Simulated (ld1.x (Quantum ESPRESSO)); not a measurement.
**curium (Cm): variants of one ultrasoft potential**

Base potential:

curium (Cm), ultrasoft, made with ld1.x (Quantum ESPRESSO) 7.5 (LDA (PZ), scalar-relativistic). Core [Xe] 4f14, reference 5d10 5f6 6s2 6p6 6d2 7s2 7p0. Waves: 6s (bound): rcut 1.70, rcutus 1.85 bohr; 7s (bound): rcut 1.70, rcutus 1.85 bohr; 6p (bound): rcut 2.15, rcutus 2.20 bohr; 7p (bound, empty): rcut 2.15, rcutus 2.20 bohr; 5d (bound): rcut 1.05, rcutus 1.15 bohr; 6d (bound): rcut 1.05, rcutus 1.15 bohr; 5f (bound): rcut 0.90, rcutus 0.95 bohr; 5f channel at 1.8 Ry: rcut 0.90, rcutus 0.95 bohr. Local part: all-electron potential smoothed inside 1.05 bohr (lloc = -1). Core correction: none. Augmentation charge: PSQ, inside the norm-conserving radii.

Cutoffs, loose and tight: the cutoffs (Ry, on a coarse ladder) from which the occupation-weighted sum of valence levels, in a spherical-Bessel basis at the reference potential, stays within 10 and 1 mRy of its value at 400 Ry. They do not see the model core or the augmentation charge, which bear on the density cutoff. Test errors are all-electron minus pseudo excitation energies from the reference, over the configurations 5d10 5f7 6s2 6p6 6d1 7s2 7p0; 5d10 5f7 6s2 6p6 6d1 7s1 7p0; 5d10 5f7 6s2 6p6 6d1 7s0 7p0; 5d10 5f7 6s2 6p6 6d0 7s0 7p0; 5d10 5f7 6s2 6p6 6d1 7s1.5 7p0; 5d10 5f7 6s2 6p6 6d2 7s0 7p0; 5d9 5f7 6s2 6p6 6d1 7s2 7p0 (two spin-polarised tests are not counted in the largest error). A dash means not determined; rows that change the core or the reference have their own tests.

A true bound ghost makes a file unfit for plane-wave use even where its test errors are small: the radial tests pick states by their node count and pass the ghost by. Where a test does run into it, the solver fails or the error is huge.

Cutoffs are not given where the Bessel-basis levels miss the radial ones by over 6 mRy, ghosts where they miss by over 20 mRy; a channel whose overlap is not positive is not tested.

A file whose overlap is not positive is unfit for use, and its test errors describe a broken file.

| change | outcome | bound ghosts | largest test error (meV) |
| --- | --- | --- | --- |
| base | generated, overlap not positive | s, p (d not tested, overlap not positive) | test run stopped at test 1 of 9 (negative rho) |
| reference 5d10 5f7 6s2 6p6 6d2 7s1 7p0 | generated, overlap not positive | s, p (d not tested, overlap not positive) | test run stopped at test 5 of 9 (negative rho), 4 before it not solved |
| augmentation PSQ, radius 0.95 bohr | failed: find_q: problem finding q | – | – |
| waves 5f (bound): rcut 0.90, rcutus 1.14 bohr; 5f channel at 1.8 Ry: rcut 0.90, rcutus 1.14 bohr | generated, overlap not positive | s, p (d not tested, overlap not positive) | test run stopped at test 1 of 9 (negative rho) |
| all radii scaled by about 1.34 (s 2.48, p 2.96, d 1.54, f 1.28 bohr, rcut 2.28/2.90/1.42/1.22); local potential all-electron potential smoothed inside 1.42 bohr (lloc = -1) | failed: run_pseudo: Errors in PS-KS equation | – | – |
| wave 5f channel at 1.8 Ry: rcut 0.90, rcutus 0.95 bohr becomes 5f channel at 0.5 Ry: rcut 0.90, rcutus 0.95 bohr | generated, overlap not positive | s, p (d not tested, overlap not positive) | test run stopped at test 1 of 9 (negative rho) |
| local potential all-electron potential smoothed inside 0.75 bohr (lloc = -1) | generated, overlap not positive | p (s, d not tested, overlap not positive) | test run stopped at test 1 of 9 (negative rho) |

(1) What comes out with this change to the base: local potential all-electron potential smoothed inside 2.60 bohr (lloc = -1)?

(2) What comes out with this change to the base: core [Xe] 4f14 5d10 6s2, valence charge 16; reference 5f7 6p6 6d1 7s0 7p0; waves now 7s (bound): rcut 2.80, rcutus 2.95 bohr; 7s channel at 0.75 Ry: rcut 2.80, rcutus 2.95 bohr; 6p (bound): rcut 2.85, rcutus 3.05 bohr; 7p (bound): rcut 2.85, rcutus 3.05 bohr; 6d (bound): rcut 2.20, rcutus 2.65 bohr; 6d channel at -0.35 Ry: rcut 2.20, rcutus 2.65 bohr; 5f (bound): rcut 0.80, rcutus 1.00 bohr; 5f channel at 1.8 Ry: rcut 0.80, rcutus 1.00 bohr; local potential all-electron potential smoothed inside 2.85 bohr (lloc = -1); core correction Bessel-smoothed model core inside 0.50 bohr?

(3) What comes out with this change to the base: waves 5d (bound): rcut 1.05, rcutus 1.70 bohr; 6d (bound): rcut 1.05, rcutus 1.70 bohr?

Results:

(1) outcome: generated, overlap not positive; bound ghosts: not determined (overlap not positive); largest test error (meV): test run stopped at test 1 of 9 (negative rho). A file whose overlap is not positive is unfit for use, and its test errors describe a broken file.

(2) outcome: generated, overlap not positive; bound ghosts: s (p not tested, overlap not positive); largest test error (meV): -83 over the solved tests; test run stopped at test 5 of 9 (negative rho), 2 before it not solved. A file whose overlap is not positive is unfit for use, and its test errors describe a broken file.

(3) outcome: failed: chargeps: negative rho. Cause: the pseudo-density turned negative during the self-consistent test, most likely because a state had been found with a wrong node count and its wave set to zero before.

Time and hardware: 10 timed runs behind this (3 unconverged or failed) lasted 0.16 to 5.3 s of wall time each (median 1.5 s), on one thread (processor not recorded).
